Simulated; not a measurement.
Starting geometry of a relaxation: ScO(OH), start shape: bent 90.

```xyz
4

Sc     0.6908     0.0000    -1.1375
O      2.2058     0.0000     0.3775
O     -0.9925     0.0000     0.5459
H     -1.9040     0.0000     0.2141
```
Charge 0, spin multiplicity 1.

Level of theory: PBE/def2-TZVP, restricted as run.

After 20 energy evaluations the energy has fallen by 84.1 kcal/mol and the intended bonds are there, in a shape that is bent, 119°. The end point (Cs): minimum.

Final geometry:
```xyz
4

Sc     0.7154     0.0000    -0.8004
O      1.9656     0.0000     0.3485
O     -1.1144     0.0000    -0.2015
H     -1.5665     0.0000     0.6534
```

Bonds are judged by distance (1.2 times the sum of covalent radii, 1.32 for bridging hydrogen, 1.5 where pieces are held stiffly; atoms across a flat four-ring of two O, N, S or halogen bridges, and doubly bridged s-block atoms, are not joined).
